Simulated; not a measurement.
Polarisability of neutral phosphorus, [Ne] 3s2 3p3, at imaginary frequency. All-electron calculation, scalar-relativistic Kohn-Sham, LB94 model potential, spin-polarised, spherical densities, finite nucleus; open shells are filled with parallel spins first; Fermi nuclear charge, rms radius 3.1889 fm. Program: a radial shooting solver on a logarithmic mesh with Libxc functionals. Response by self-consistent Sternheimer equations with the Hartree and adiabatic LDA kernel, the relativistic mass of each level held fixed and spin-orbit coupling left out.

| w (hartree) | alpha1(iw) (bohr^3) |
|---|---|
| 0.00266 | 27.58 |
| 0.0143 | 27.53 |
| 0.0360 | 27.25 |
| 0.0697 | 26.40 |
| 0.118 | 24.51 |
| 0.186 | 21.25 |
| 0.280 | 16.81 |
| 0.413 | 11.98 |
| 0.605 | 7.635 |
| 0.892 | 4.362 |
| 1.35 | 2.245 |
| 2.12 | 1.044 |
| 3.59 | 0.4370 |
| 6.94 | 0.1557 |
| 17.5 | 0.03457 |

Static values: alpha1 = 27.58 bohr^3 (4.087 angstrom^3; uncoupled 41.11). C6 = 205.6, triple-dipole C9 = 4134 atomic units. One-pole (London) frequency 4 C6 / (3 alpha1^2) = 0.360 hartree, against 0.368 for minus the highest occupied eigenvalue. Recommended static value: 25 bohr^3 (Schwerdtfeger and Nagle, 2023 table).

The run behind this took 0.46 s (wall time) on one thread (processor not recorded).
